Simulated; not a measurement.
Consider the redistribution: `CB(Cl)N([SiH3])[SiH3]` + `[CH3][Zn][CH2]F` → `CB(Cl)CF` + `[CH3][Zn][N]([SiH3])[SiH3]`.

Calculated with an electronic-structure code (gas phase, PBE0-D4/def2-TZVP geometries, no zero-point term in ΔE). CBS: MP2 limit from def2 TZ/QZ plus the TZ coupled-cluster correction, frozen cores. DFT in def2-TZVPP. Scalar relativity is left out up to krypton. Each species was taken in one conformer, which may not be the lowest.

`CB(Cl)N([SiH3])[SiH3]`:

Z-matrix (Å, degrees):
```
C
B 1 1.562
H 1 1.089 2 114.9
H 1 1.094 2 109.6 3 -122.5
H 1 1.095 2 109.4 3 122.0
Cl 2 1.799 1 115.5 3 177.6
N 2 1.411 1 128.4 3 -2.6
Si 7 1.765 2 119.5 1 179.3
Si 7 1.754 2 125.8 1 -0.8
H 8 1.481 7 111.8 2 63.5
H 8 1.480 7 111.8 2 -61.8
H 8 1.489 7 104.4 2 -179.1
H 9 1.485 7 109.7 2 118.9
H 9 1.480 7 110.6 2 -1.8
H 9 1.485 7 109.4 2 -122.1
```

`[CH3][Zn][CH2]F`:

```xyz
9

C     1.180   -1.076    1.153
Zn    0.056    0.023    0.017
C    -1.110    1.116   -1.138
F    -2.299    0.414   -1.393
H     0.682   -2.017    1.398
H     1.410   -0.563    2.091
H     2.125   -1.313    0.658
H    -0.655    1.346   -2.107
H    -1.390    2.071   -0.680
```

`CB(Cl)CF`:

Cartesian coordinates in Å:
```
C -0.290 0.925 -1.009
B 0.393 -0.270 -0.301
Cl 1.620 -1.245 -1.105
C 0.049 -0.717 1.162
F -0.926 0.075 1.754
H -1.360 0.704 -1.110
H -0.248 1.811 -0.367
H 0.116 1.161 -1.992
H 0.946 -0.686 1.793
H -0.300 -1.758 1.175
```

`[CH3][Zn][N]([SiH3])[SiH3]`:

```xyz
14

C    -1.650    1.060    2.323
Zn   -0.605    0.390    0.854
N     0.397   -0.254   -0.558
Si   -0.375   -1.296   -1.684
Si    2.043    0.226   -0.663
H    -2.657    0.640    2.294
H    -1.728    2.147    2.275
H    -1.191    0.788    3.275
H     0.267   -2.641   -1.751
H    -0.378   -0.741   -3.068
H    -1.795   -1.484   -1.261
H     2.355    1.109    0.500
H     2.339    0.989   -1.910
H     2.979   -0.934   -0.624
```

```json
{"level": "PBE0-D4", "ΔE (kcal/mol)": "5.4"}
{"level": "MP2/def2-QZVPP", "ΔE (kcal/mol)": "4.3"}
```

Task: What does CCSD(T)/CBS give? (Best estimate.)

Result: the program gave: +4.3 kcal/mol. The listed levels differ from it by 1.1, 0.0 kcal/mol.

Largest T1 diagnostic among the species: 0.014.

From PBE to PBE0 (25 % exact exchange), in def2-TZVPP and without D4, ΔE moves by −1.0 kcal/mol. The D4 term adds +1.4 kcal/mol with B3LYP and +0.8 kcal/mol with PBE0; it sums over pairs of atoms, weighted by their polarisabilities, and B3LYP, whose exchange is more repulsive, gets the larger term. In def2-TZVPP, CCSD(T) changes the Hartree–Fock value by +4.3 kcal/mol (the triples alone add +0.7 kcal/mol) and MP2 changes it by +4.5 kcal/mol.

B3LYP here is the variant with VWN-RPA as its local correlation; programs differ in this.

CCSD(T)/CBS has its own doubt, a few kJ/mol, so smaller differences from it don't rank the levels.

Wall times of runs on species here (9 to 15 atoms): PBE0-D4/def2-TZVPP single point (4 runs), 1.7 to 25 s each on 2 to 4 threads, plus one NVIDIA H100 GPU for 2 of the runs; MP2/def2-QZVPP single point (2 runs), 13 to 15 s each on 3 to 4 threads, plus one NVIDIA H100 GPU for one of the runs; PBE0-D4/def2-TZVP relaxation (4 runs), 12 to 60 s each on 2 to 4 threads, plus one NVIDIA H100 GPU for 2 of the runs; CCSD(T)/def2-TZVPP single point (2 runs), 25 to 86 s each on 3 to 4 threads, plus one NVIDIA H100 GPU for one of the runs; PBE0-D4/def2-TZVP vibrational analysis (3 runs), 1.8 to 5.3 min each on 2 to 4 threads, plus one NVIDIA H100 GPU for 2 of the runs. They ran on various AMD EPYC and Intel Xeon processors (where recorded). Some hosts and some GPUs were shared, so the times are rough. The program was a development build.
